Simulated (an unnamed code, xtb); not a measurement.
**Two structures of CH3F3GeSi**

Structure I is `[F][Ge@@H]1[CH2][Si]1(F)F`, a singlet and structure II is a singlet given by its coordinates. Both are isolated molecules in the gas phase, relaxed with B3LYP-D3(BJ)/def2-SVP.

I (Å):

```yaml
atoms:
  - { symbol: C, position_ang: [1.2527, 2.1518, 0.2645] }
  - { symbol: F, position_ang: [0.8924, -0.5791, -1.2187] }
  - { symbol: F, position_ang: [-0.9179, 1.1516, 2.0561] }
  - { symbol: F, position_ang: [-1.4424, 3.3178, 0.7013] }
  - { symbol: Ge, position_ang: [0.3016, 1.0716, -1.2096] }
  - { symbol: Si, position_ang: [-0.5322, 1.9830, 0.7284] }
  - { symbol: H, position_ang: [0.3577, 1.5756, -2.6611] }
  - { symbol: H, position_ang: [1.9529, 1.5250, 0.8399] }
  - { symbol: H, position_ang: [1.6997, 3.1252, 0.0156] }
```

II (Å):

```tsv
atom	x (Å)	y (Å)	z (Å)
C	1.2041	1.9835	0.4061
F	0.3672	2.8398	-2.2190
F	-0.4917	0.2909	1.7760
F	-0.3827	0.5355	-1.3135
Ge	1.1251	0.0652	1.0737
Si	-0.1273	2.0962	-0.8664
H	-1.4201	2.6805	-0.4667
H	2.1921	2.2255	-0.0183
H	0.9918	2.6534	1.2570
```

Close contacts (Å): C1–Ge5 2.03, C1–Si6 1.85, F2–Si6 1.62, F3–Ge5 1.78, F4–Si6 1.64, C1–H8 1.10, C1–H9 1.10, Si6–H7 1.47.

Task: Estimate which is lower in electronic energy at CCSD(T)/def2-SVP + ΔMP2/def2-TZVPP, and by roughly how much.

Result: The CCSD(T)/def2-SVP + ΔMP2/def2-TZVPP calculation puts structure II lower, by 28.5 kcal/mol.

The same difference at several levels:

```csv
level,geometry,E(II) − E(I) (kcal/mol),departure from the last row (kcal/mol),"job, with rough time for the two"
B3LYP-D3(BJ)/def2-SVP,B3LYP-D3(BJ)/def2-SVP,−34.4,−5.9,"optimisation, 60 s"
HF/def2-SVP,B3LYP-D3(BJ)/def2-SVP,−37.7,−9.3,part of the CCSD(T) run
MP2/def2-SVP,B3LYP-D3(BJ)/def2-SVP,−30.6,−2.1,part of the CCSD(T) run
CCSD(T)/def2-SVP,B3LYP-D3(BJ)/def2-SVP,−32.3,−3.9,single point
CCSD(T)/def2-SVP + ΔMP2/def2-TZVPP,B3LYP-D3(BJ)/def2-SVP,−28.5,,"single point, 50 s"
```

None of the levels shown reverses the order. The largest departure from CCSD(T)/def2-SVP + ΔMP2/def2-TZVPP is that of HF/def2-SVP, 9.3 kcal/mol. Levels run at GFN2-xTB geometries aren't shown. The last row adds to CCSD(T) the change of the MP2 difference between the two basis sets, here +3.9 kcal/mol, a large step that makes the value less sure.

With harmonic frequencies from B3LYP-D3(BJ)/def2-SVP (ideal gas, rigid rotor, one conformer each, 298.15 K, 1 atm): on the last row, ΔE + ΔZPE = −27.6 kcal/mol. A mode under 50 cm⁻¹ makes harmonic enthalpies and free energies unreliable, so none is given.

The correlated steps freeze 18 core orbitals; the filled d shell of Ge is correlated, in a basis made for valence electrons. Programs: unnamed code; the last row on 2 threads of Intel(R) Xeon(R) 6975P-C (Granite Rapids) on a shared host.
